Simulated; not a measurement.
CH7N3W⁻, that is W(CH)(NH2)3 with one electron more. Total charge -1; doublet. Geometry PBE0-D4/def2-SVPD; atoms count from 1.

```xyz
12

W    -0.021    0.051    0.007
C     0.648   -1.575   -0.221
H     1.065   -2.586   -0.364
N    -0.488   -0.035    1.923
H    -0.906    0.782    2.351
H    -0.368   -0.804    2.569
N    -1.514   -0.007   -1.283
H    -1.794   -0.765   -1.891
H    -2.099    0.814   -1.375
N     1.549    1.142   -0.485
H     1.462    2.150   -0.447
H     2.465    0.833   -0.782
```

In the def2 sets W takes a core potential; there is no spin–orbit coupling. The highest occupied level of the relaxed charge -1 doublet lies above zero (up to 1.67 eV). By energy differences it is unbound by 0.51 eV (each at its own geometry, against the charge 0 singlet, at PBE0-D4/def2-TZVPD) and held by the finite basis.

**Question.** Estimate the Mulliken populations from the PBE0/def2-TZVPD orbitals of the program.

**Answer.** 
| atom | charge (e) | spin (α − β) | d electrons |
| --- | --- | --- | --- |
| W1 | -0.30 | 0.85 | 3.90 |
| C2 | -0.79 | 0.38 | – |
| H3 | 0.33 | -0.11 | – |
| N4 | -0.38 | -0.04 | – |
| H5 | 0.14 | 0.01 | – |
| H6 | 0.15 | -0.02 | – |
| N7 | -0.38 | -0.04 | – |
| H8 | 0.15 | -0.02 | – |
| H9 | 0.14 | 0.02 | – |
| N10 | -0.38 | -0.04 | – |
| H11 | 0.14 | 0.02 | – |
| H12 | 0.15 | -0.02 | – |
Mulliken values depend strongly on the basis. With diffuse functions, as here, like atoms can get unlike values, and bond orders can come out too low or too high.

**Question.** Where does the spin sit?

**Answer.** Summed by element: W 0.85, C 0.38, H -0.13, N -0.11, of 1 unpaired in all. Largest on single atoms: W1 0.85, C2 0.38, H3 -0.11.

**Question.** And the Mayer bond orders between heavy atoms (over 0.3)?

**Answer.** W1–C2 3.25 (1.77 Å); W1–N4 1.13 (1.97 Å); W1–N7 1.13 (1.97 Å); W1–N10 1.13 (1.97 Å).
